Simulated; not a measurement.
A CCSD(T) single point on `CCCBN`.

```yaml
crystal:
  periodic: [false, false, false]
  atoms:
    - {symbol: C, position_ang: [-0.365543, -1.995527, -0.244770]}
    - {symbol: C, position_ang: [0.638304, -1.059719, 0.407747]}
    - {symbol: C, position_ang: [0.696590, 0.324311, -0.247910]}
    - {symbol: B, position_ang: [-0.577503, 1.223652, -0.036063]}
    - {symbol: N, position_ang: [-0.464243, 2.583513, 0.237147]}
    - {symbol: H, position_ang: [-0.115553, -2.160447, -1.297188]}
    - {symbol: H, position_ang: [-0.380663, -2.970182, 0.249247]}
    - {symbol: H, position_ang: [-1.377362, -1.586260, -0.208678]}
    - {symbol: H, position_ang: [1.630754, -1.521897, 0.371238]}
    - {symbol: H, position_ang: [0.398753, -0.953249, 1.472141]}
    - {symbol: H, position_ang: [0.826099, 0.184832, -1.332112]}
    - {symbol: H, position_ang: [1.597088, 0.855097, 0.086525]}
    - {symbol: H, position_ang: [-1.692319, 0.780216, -0.108627]}
    - {symbol: H, position_ang: [0.420893, 3.055709, 0.322563]}
    - {symbol: H, position_ang: [-1.257194, 3.189252, 0.358038]}
basis:
  gaussian: {orbitals: def2-TZVPP}
correlation: {method: ccsd_t}
```

```sh
$ dft run in.yaml --threads 4 --pin off --events-out ev --progress --plain --max-ram 10444MiB
```

The program prints (abridged):

```
Functional definition: HF
  name "HF"
  cite "Fock, Z. Phys. 61, 126 (1930) doi:10.1007/BF01340294"
  parent pbe
  exchange = exact_x
  correlation = 0
1704 factors; integrals over basis functions are off by at most 1.3e-3 eV
mean field evaluation 1: about -5401.2405 eV, gradient 4.5e1 eV
mean field evaluation 2: about -5401.4159 eV, gradient 4.5e1 eV
mean field evaluation 4: about -5406.4620 eV, gradient 4.1e0 eV
mean field evaluation 8: about -5406.5243 eV, gradient 2.3e-1 eV
mean field -5406.52455770 eV, -198.6861128215 hartree, gradient 1.5e-6 eV, S^2 0.000000; 0 other end points of the search recorded, 0 dependent functions left out
5 core orbitals not correlated: weight in the atoms' cores, before any rotation towards them, 1.000 or more for the frozen orbitals, at most 0.000 for the correlated occupied ones
reference -5406.52455770 eV, -198.6861128215 hartree; 15, 15 occupied and 275, 275 virtual orbitals, 1704 factors
second order -23.09678142 eV of doubles, -0.00000000 eV of singles
cycle   1  -23.93262579 eV  change   -8.4e-1 eV  update   9.1e-2
cycle   2  -24.47835784 eV  change   -5.5e-1 eV  update   2.6e-2
cycle   3  -24.56562916 eV  change   -8.7e-2 eV  update   1.2e-2
cycle   4  -24.55927852 eV  change    6.4e-3 eV  update   3.4e-3
cycle   5  -24.55974322 eV  change   -4.6e-4 eV  update   1.7e-3
cycle   6  -24.55974881 eV  change   -5.6e-6 eV  update   5.0e-4
cycle   7  -24.55957818 eV  change    1.7e-4 eV  update   1.5e-4
cycle   8  -24.55957863 eV  change   -4.5e-7 eV  update   4.8e-5
cycle   9  -24.55957877 eV  change   -1.4e-7 eV  update   1.4e-5
perturbative correction -0.93932130 eV, -0.0345194210 hartree
Total energy: -5432.02345776 eV, -199.6231801151 hartree
```

It took 10 min on 4 threads of an Arm Neoverse V2 on a shared host, with 3.7 GiB of host memory at the peak.

Correlation energy per correlated electron: -0.850 eV. T1 diagnostic: 0.0104.
